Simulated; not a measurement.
Results of a calculation; reference values are marked as such.
Po11+, configuration [Xe] 4f14 5d(3/2: 3, 5/2: 2) (the NIST ground configuration).

Code: a radial shooting solver on a logarithmic mesh with Libxc functionals. Model: Dirac Kohn-Sham, relativistic LDA (MacDonald-Vosko exchange, VWN5 correlation), spin-unpolarised, spherical densities, finite nucleus; Fermi nuclear charge, rms radius 5.5628 fm.

Energy parts (eV):
total: -602591.78
kinetic: 704178.99
electron-nucleus: -1514918.90
Hartree: 217380.05
exchange-correlation: -9231.92

Orbitals (lengths in bohr, moments of r in powers of bohr):
orbital  occ.  eigenvalue (eV)  <1/r>
1s1/2       2        -92535.08  104.6
2s1/2       2        -16861.62  25.99
2p1/2       2        -16234.34  25.95
2p3/2       4        -13813.34  20.46
3s1/2       2        -4236.081  9.531
3p1/2       2        -3948.717  9.448
3p3/2       4        -3403.955  8.007
3d3/2       4        -2929.515  7.915
3d5/2       6        -2813.699  7.598
4s1/2       2        -1126.366  4.066
4p1/2       2        -1000.091  3.960
4p3/2       4        -864.3017  3.459
4d3/2       4        -657.6156  3.272
4d5/2       6        -632.0718  3.161
4f5/2       6        -361.7120  2.851
4f7/2       8        -355.6626  2.809
5s1/2       2        -348.6775  1.763
5p1/2       2        -302.5082  1.659
5p3/2       4        -272.7460  1.489
5d3/2       3        -203.4949  1.294
5d5/2       2        -198.8587  1.260

The highest occupied level is 5d5/2 at -198.86 eV. For comparison, the ionisation energy in NIST's Atomic Spectra Database is 209 eV (theoretical). In exact Kohn-Sham theory the highest level is minus the ionisation energy; the functional's error, spin-orbit coupling or QED terms that a run lacks, the filling of open shells and the uncertainty of a tabulated value can all part the two.

Beside tabulated values, note that spin-unpolarised runs miss the spin-polarisation part of the exchange energy of open shells.

Timing: the run behind this needed 0.21 s on one thread (processor not recorded).
